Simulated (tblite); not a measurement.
Compound: C5H13OP.
SMILES with atom numbers: `[CH3:1][P@@H:2](=[O:3])[C:4]([CH3:5])([CH3:6])[CH3:7]` (hydrogens: H8, H9, H10 on C1; H11 on P2; H12, H13, H14 on C5; H15, H16, H17 on C6; H18, H19, H20 on C7)

Computed geometry: GFN2-xTB, gas phase.

Task: List the bond lengths, angles and torsions at this level.

Result: 
```csv
bond,length (Å)
C1–P2,1.827
P2=O3,1.464
P2–C4,1.855
"C4–C5, C4–C6, C4–C7",1.524
"C1–H8, C1–H9, C1–H10",1.088
P2–H11,1.400
C5–H12 and 8 like bonds,1.089
```

Bonds in one row agree within 0.01 Å and their mean is given. A selection of angles:
```csv
angle,degrees
P2–C1–H8,112.9
P2–C1–H9,108.3
H8–C1–H9,110.5
H9–C1–H10,108.2
C1–P2–O3,113.0
C1–P2–C4,109.6
C1–P2–H11,102.8
O3–P2–C4,114.6
O3–P2–H11,113.6
C4–P2–H11,102.1
P2–C4–C5,104.7
P2–C4–C6,111.2
P2–C4–C7,107.4
C5–C4–C6,110.8
C4–C5–H12,110.9
C4–C5–H13,110.4
H12–C5–H13,108.6
H13–C5–H14,108.3
```

Torsions: C1–P2–C4–C5 173° (antiperiplanar).

All 3 C–C bonds measure 1.522 to 1.526 Å. Of the pairs four or more bonds apart, O3···H14 is among the closest relative to their van der Waals radii: 2.73 Å, 100 % of the sum of Bondi's values. P2 (phosphoryl phosphorus) is distorted tetrahedral (angles from 102.1° to 114.6°). The C–P distances run from 1.827 Å (C1–P2, drawn single) to 1.855 Å (P2–C4, drawn single), a spread of 0.028 Å.

Point group: C1 (no symmetry element, even within 0.4 Å). Its GFN2-xTB frequencies are all real (lowest 53 cm⁻¹).

Wall times with 20 atoms in the input: GFN2-xTB harmonic vibrations run, 0.69 s; GFN2-xTB geometry optimisation, 0.91 s. They ran on one thread of Arm Neoverse V1. The times give a sense of scale, and aren't a controlled comparison. The hosts were shared with other jobs.
